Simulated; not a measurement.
Ionisation ladder of plutonium, from Pu III to Pu XXIV. Each ion is in the ground configuration listed by NIST, and IE = E(next ion) - E(this ion). All-electron calculation, scalar-relativistic Kohn-Sham, SCAN, spin-polarised, spherical densities, finite nucleus; open shells are filled with parallel spins first (spin-orbit coupling, left out, can overturn this in heavy ions); meta-GGA in the generalised Kohn-Sham scheme; Fermi nuclear charge, rms radius 5.8948 fm. Program: a radial shooting solver on a logarithmic mesh with Libxc functionals.

species        configuration  E (hartree)  IE, Delta-SCF (eV)  IE, NIST (eV)       kind  error (eV)
Pu III              [Rn] 5f6  -29553.1183              22.763           21.1  semi-emp.      +1.663
Pu IV               [Rn] 5f5  -29552.2818              36.740           35.0  semi-emp.      +1.740
Pu V                [Rn] 5f4  -29550.9316              52.009             49     theory      +3.009
Pu VI               [Rn] 5f3  -29549.0203              81.064             80     theory      +1.064
Pu VII          [Hg] 5f3 6p5  -29546.0412              93.593             95     theory      -1.407
Pu VIII         [Hg] 5f3 6p4  -29542.6018              106.40            109     theory        -2.6
Pu IX           [Hg] 5f3 6p3  -29538.6917              125.80            124     theory        +1.8
Pu X            [Hg] 5f3 6p2  -29534.0687              132.04            139     theory        -7.0
Pu XI           [Hg] 5f2 6p2  -29529.2164              151.85            159     theory        -7.1
Pu XII          [Hg] 5f1 6p2  -29523.6360              172.18            179     theory        -6.8
Pu XIII             [Hg] 6p2  -29517.3085              191.64            200     theory        -8.4
Pu XIV              [Hg] 6p1  -29510.2659              206.61            219     theory       -12.4
Pu XV                   [Hg]  -29502.6732              261.56            258     theory        +3.6
Pu XVI    [Xe] 4f14 5d10 6s1  -29493.0611              280.91            278     theory        +2.9
Pu XVII       [Xe] 4f14 5d10  -29482.7376              395.54            389     theory        +6.5
Pu XVIII       [Xe] 4f14 5d9  -29468.2018              422.58            416     theory        +6.6
Pu XIX         [Xe] 4f14 5d8  -29452.6723              449.92            444     theory        +5.9
Pu XX          [Xe] 4f14 5d7  -29436.1381              477.48            474     theory        +3.5
Pu XXI         [Xe] 4f14 5d6  -29418.5909              505.21            503     theory        +2.2
Pu XXII        [Xe] 4f14 5d5  -29400.0247              543.85            532     theory       +11.8
Pu XXIII       [Xe] 4f14 5d4  -29380.0386              573.11            575     theory        -1.9
Pu XXIV        [Xe] 4f14 5d3  -29358.9773              602.60            605     theory        -2.4

Reference values: NIST Atomic Spectra Database (exp. = measured, semi-emp. = semi-empirical, theory = theoretical value adopted there). The ionisation energy per charge of the ion left behind rises most, in proportion, at Pu XVII ([Xe] 4f14 5d10), from 17.557 to 23.267 eV. Open shells are spherical and high-spin; term and fine-structure splittings are not resolved. Spin-orbit splitting is averaged out at the scalar-relativistic level.

Time and hardware: 23 timed runs behind this took 0.27 to 0.39 s of wall time each (median 0.29 s), on one thread (processor not recorded).
